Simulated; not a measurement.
Reactions of CH₈ClNOSi₂, SMILES `CN([SiH2]O)[SiH2]Cl`.

Isolated molecules relaxed with PBE0-D4/def2-TZVP; ΔE leaves out vibrations. CCSD(T)/CBS adds triple-zeta CCSD(T) − MP2 to the extrapolated MP2 energy (def2 sets, frozen cores). This one scheme is used for every species. Functionals use def2-TZVPP. B3LYP here is the variant with VWN-RPA as its local correlation; programs differ in this. For Ge, Se outer-core shells are correlated without core-valence functions, which leaves a few kJ/mol of doubt a bond. Scalar relativity is left out up to krypton. Each species was taken in one conformer, which may not be the lowest.

```csv
reaction,r2SCAN-D4 (kcal/mol),B3LYP-D4 (kcal/mol),HF/CBS(def2) (kcal/mol),CCSD(T)/CBS(def2) (kcal/mol)
`CN([SiH2]O)[SiH2]Cl` + `O[SiH](O)F` → `O[SiH](F)O[SiH2]Cl` + `CN[SiH2]O`,-12.9,-13.6,-18.1,-12.9
`CN([SiH2]O)[SiH2]Cl` + H–F → `CN([SiH2]F)[SiH2]Cl` + H₂O,-11.9,-11.8,-14.2,-12.0
`CN([SiH2]O)[SiH2]Cl` + `[OH][GeH2][F]` → `[OH][GeH]([F])[SiH2]Cl` + `CN[SiH2]O`,13.1,13.4,16.3,14.5
`CN([SiH2]O)[SiH2]Cl` + `CN([SiH3])[SiH2]F` → `CN([SiH3])[SiH2]Cl` + `CN([SiH2]O)[SiH2]F`,-1.4,-1.4,-1.9,-1.8
`CN([SiH2]O)[SiH2]Cl` + `N[Si](O)(O)O` → `O[SiH2]N[Si](O)(O)O` + `CN[SiH2]Cl`,-3.9,-3.7,-5.3,-3.5
`CN([SiH2]O)[SiH2]Cl` + `CN[SiH2]O` → `CN([SiH2]O)[SiH2]O` + `CN[SiH2]Cl`,-1.2,-0.9,-0.9,-0.9
`CN([SiH2]O)[SiH2]Cl` + `C[SiH](O)O` → `C[SiH](O)O[SiH2]O` + `CN[SiH2]Cl`,-15.8,-15.9,-20.4,-15.4
`CN([SiH2]O)[SiH2]Cl` + `[SiH3][SiH2]S` → `O[SiH2]S[SiH2][SiH3]` + `CN[SiH2]Cl`,-3.1,-1.9,-1.0,-2.1
`CN([SiH2]O)[SiH2]Cl` + `B[Se][SiH2]F` → `B[Se][SiH2]Cl` + `CN([SiH2]O)[SiH2]F`,-2.4,-2.4,-2.8,-3.0
`CN([SiH2]O)[SiH2]Cl` → `CO[Si](N)([SiH3])Cl`,12.6,13.2,15.9,15.2
```

Largest T1 diagnostic: 0.013, for `B[Se][SiH2]F`.

Wall-clock times of runs on species here (2 to 15 atoms): PBE0-D4/def2-TZVPP single point (23 runs), 0.15 to 10 s each on 2 to 4 threads, plus one NVIDIA H100 GPU for 7 of the runs; PBE0-D4/def2-TZVP vibrational analysis (12 runs), 0.8 s to 2.9 min each on 2 to 4 threads, plus one NVIDIA H100 GPU for one of the runs. They ran on various AMD EPYC, Arm Neoverse and Intel Xeon processors (where recorded). Some hosts and some GPUs were shared, so the times are rough. The program was a development build.
